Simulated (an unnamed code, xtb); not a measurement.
## Two isomers of C3H6GaNO

Structure a: `N#C[CH2][GaH][CH2]O`, a singlet. Structure b: `[CH3][Ga]([C]#N)[CH2]O`, a singlet. Both are isolated molecules in the gas phase, relaxed with B3LYP/def2-SVP; the shapes shown needn't be the lowest conformers.

a (Å):

```xyz
12

C    -2.5087    2.0682   -1.7082
C    -1.2020    1.4594   -1.8463
C     0.6073   -0.9111   -0.2287
Ga   -0.4570    0.7840   -0.0895
N    -3.5589    2.5392   -1.5524
O     0.6178   -1.4803   -1.5322
H    -0.4873    2.1954   -2.2561
H    -1.2379    0.6075   -2.5443
H    -0.7401    1.5899    1.2316
H     1.6268   -0.7881    0.1913
H     0.1157   -1.6446    0.4354
H     1.1999   -0.9517   -2.0919
```

b (Å):

| atom | x (Å) | y (Å) | z (Å) |
| --- | --- | --- | --- |
| C | 1.1424 | 1.3258 | -1.9276 |
| C | 0.2887 | -1.7077 | -0.8150 |
| C | -1.8370 | 0.7344 | -0.0329 |
| Ga | -0.1123 | 0.2275 | -0.8860 |
| N | 0.5246 | -2.8450 | -0.7456 |
| O | -2.6351 | 0.7432 | -1.2219 |
| H | 1.1622 | 0.9694 | -2.9705 |
| H | 0.8691 | 2.3906 | -1.9200 |
| H | 2.1617 | 1.2121 | -1.5236 |
| H | -2.1685 | -0.0292 | 0.6934 |
| H | -1.8287 | 1.7172 | 0.4750 |
| H | -3.5738 | 0.7368 | -0.9904 |

Which of the two would you expect CCSD(T)/def2-SVP + ΔMP2/def2-TZVPP electronic energies to favour?

Structure b; the calculation gives E(b) − E(a) = −0.726 eV.

How the difference moves with the method:

| level | geometry | E(b) − E(a) (eV) | departure from the last row (eV) | job, with rough time for the two |
| --- | --- | --- | --- | --- |
| B3LYP/def2-SVP | B3LYP/def2-SVP | −0.533 | +0.193 | optimisation, 5.1 min |
| HF/def2-SVP | B3LYP/def2-SVP | −0.686 | +0.040 | part of the CCSD(T) run |
| MP2/def2-SVP | B3LYP/def2-SVP | −0.686 | +0.040 | part of the CCSD(T) run |
| CCSD(T)/def2-SVP | B3LYP/def2-SVP | −0.669 | +0.057 | single point |
| CCSD(T)/def2-SVP + ΔMP2/def2-TZVPP | B3LYP/def2-SVP | −0.726 |  | single point, 67 s |

As drawn, b has 1 C–Ga, 1 C–H in place of 1 C–C, 1 Ga–H.

The levels shown agree on the order. The largest departure from CCSD(T)/def2-SVP + ΔMP2/def2-TZVPP is that of B3LYP/def2-SVP, 0.193 eV. Levels run at GFN2-xTB geometries aren't shown. The last row adds to CCSD(T) the change of the MP2 difference between the two basis sets, here −0.057 eV.

With thermal terms from frequencies at re-optimised GFN2-xTB minima (ideal gas, soft modes damped towards free rotors, one conformer each, 298.15 K, 1 atm): the zero-point term adds +0.065 eV; ΔH is −0.640 and ΔG −0.691 eV.

The correlated steps freeze 14 core orbitals; the filled d shell of Ga is correlated, in a basis made for valence electrons. Programs: unnamed code, xtb 6.7.1; the last row on 2 threads of Intel(R) Xeon(R) Platinum 8375C CPU @ 2.90GHz (Ice Lake) on a shared host.

Wall times with 12 atoms in the input: unnamed code (9 runs), 0.44 s to 3.1 min each. They ran on 2 threads of Intel Xeon Platinum 8375C (Ice Lake). Each time covers all that its run computed. The machines were shared, and the unnamed code was a development build.
